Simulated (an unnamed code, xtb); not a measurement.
# Isomers of C2H4BFO2 in order of energy

3 gas-phase structures of C2H4BFO2, from a drawn sample of its isomers (lower ones may exist). Each was relaxed with GFN2-xTB; where two conformers were screened, the lower at r2SCAN-D4/def2-SVP is listed:

A. `F[C@@H]1COBO1`, a singlet
B. `FB1OCCO1`, a singlet
C. `C=COB(O)F`, a singlet

**Question.** Estimate their order in r2SCAN-D4/def2-SVP energy at these geometries, lowest first.

**Answer.** Calculated order at r2SCAN-D4/def2-SVP: B (0.000), C (0.236), A (1.764) eV.

Energies above the lowest of each column, in eV; the last columns are at PBE-D3(BJ)/def2-SVP geometries:

| structure | GFN2-xTB | HF/STO-3G | r2SCAN-D4/def2-SVP | PBE-D3(BJ)/def2-SVP | CCSD(T)/def2-SVP + ΔMP2/def2-TZVPP |
| --- | --- | --- | --- | --- | --- |
| B | 0.000 | 0.000 | 0.000 | 0.000 | 0.000 |
| C | 0.628 | 2.040 | 0.236 | 0.223 | 0.116 |
| A | 0.988 | 1.707 | 1.764 | 1.666 | 1.740 |

Every level run on B puts it lowest or level with the lowest. Flexible structures stand in one conformer each, not always the lowest. ΔMP2 is the change of the MP2 energy from the smaller to the larger basis.

Programs: unnamed code, xtb 6.7.1.

Wall times with 10 atoms in the input: unnamed code (19 runs), 0.2 to 59 s each. They ran on 2 threads of Intel Xeon at 2.7 GHz. The hosts were shared, and the unnamed code was a development build.
